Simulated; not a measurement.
Compare A (`C[C@@H]1CCCC[C@H]1C`) with its isomer B (`C[C@@H]1CCC[C@H](C)C1`).

Program: an electronic-structure code. Geometries: PBE0-D4/def2-TZVP. ΔE: electronic, gas phase. CBS: MP2 limit from def2 TZ/QZ plus the TZ coupled-cluster correction, frozen cores. Functionals use def2-TZVPP. B3LYP here is the variant with VWN-RPA as its local correlation; programs differ in this.

A:

```xyz
24

C     2.045   -0.819   -0.324
C     0.788   -0.673    0.525
C    -0.383   -1.470   -0.057
C    -0.947   -0.848   -1.327
C    -1.350    0.601   -1.092
C    -0.184    1.409   -0.540
C     0.407    0.802    0.735
C    -0.522    0.983    1.929
H     2.886   -0.291    0.134
H     1.916   -0.416   -1.331
H     2.327   -1.870   -0.427
H     1.017   -1.094    1.512
H    -0.062   -2.500   -0.247
H    -1.183   -1.535    0.689
H    -0.199   -0.891   -2.128
H    -1.803   -1.431   -1.679
H    -1.709    1.053   -2.022
H    -2.193    0.633   -0.392
H    -0.496    2.440   -0.341
H     0.596    1.472   -1.308
H     1.332    1.348    0.963
H    -0.747    2.040    2.091
H    -0.062    0.595    2.842
H    -1.474    0.463    1.796
```

B:

Z-matrix (Å, degrees):
```
C
C 1 1.519
H 1 1.093 2 111.4
H 1 1.095 2 110.7 3 119.7
H 1 1.093 2 111.4 3 -120.6
C 2 1.524 1 111.5 3 178.5
C 2 1.524 1 111.6 3 -57.9
H 2 1.100 1 108.2 3 60.3
C 6 1.524 2 113.0 1 179.5
H 6 1.100 2 108.8 1 58.5
H 6 1.096 2 109.9 1 -57.4
C 7 1.521 2 112.0 1 -178.9
H 7 1.095 2 109.9 1 58.0
H 7 1.099 2 108.6 1 -58.0
C 9 1.524 6 110.1 2 -55.0
C 9 1.519 6 111.5 2 -179.5
H 9 1.100 6 107.6 2 62.0
H 12 1.094 7 110.3 2 177.9
H 12 1.097 7 109.2 2 -65.5
H 15 1.099 9 108.6 6 -66.4
H 15 1.095 9 109.9 6 177.5
H 16 1.093 9 111.4 6 -57.8
H 16 1.095 9 110.7 6 61.9
H 16 1.093 9 111.4 6 -178.4
```

Q: Which is lower in electronic energy at CCSD(T)/CBS, and by how much? (Estimate.)

A: The calculation gave: B, by 3.4 kcal/mol.

Q: Give E(B) − E(A) in kcal/mol with B3LYP-D4, B3LYP, HF/def2-TZVPP, PBE0-D4, r2SCAN-D4, MP2/def2-TZVPP, PBE-D4. (An estimate is asked.)

A: Computed: B3LYP-D4 -3.3, B3LYP -4.7, HF/def2-TZVPP -5.3, PBE0-D4 -3.5, r2SCAN-D4 -3.9, MP2/def2-TZVPP -3.2, PBE-D4 -3.5. None reverses the order clearly.

Largest T1 diagnostic: 0.009.

In def2-TZVPP, CCSD(T) changes the Hartree–Fock value by +2.1 kcal/mol (the triples alone add +0.2 kcal/mol) and MP2 changes it by +2.1 kcal/mol. The D4 term adds +1.4 kcal/mol with B3LYP and +0.8 kcal/mol with PBE0; it sums over pairs of atoms, weighted by their polarisabilities, and B3LYP, whose exchange is more repulsive, gets the larger term.

Wall-clock times of runs on species here (24 atoms): PBE0-D4/def2-TZVPP single point (2 runs), 3.7 to 4 s each; r2SCAN-D4/def2-TZVPP single point (2 runs), 4.1 to 4.8 s each; PBE-D4/def2-TZVPP single point (2 runs), 3.6 to 7 s each; B3LYP-D4/def2-TZVPP single point (2 runs), 5.5 to 7.5 s each; PBE0-D4/def2-TZVP relaxation (2 runs), 9.5 to 15 s each; CCSD(T)/def2-TZVPP single point (2 runs), 27 to 46 s each. They ran on one NVIDIA H100 GPU, with 4 threads of AMD EPYC 7R13. The hosts and some GPUs were shared with other jobs. The program was a development build.
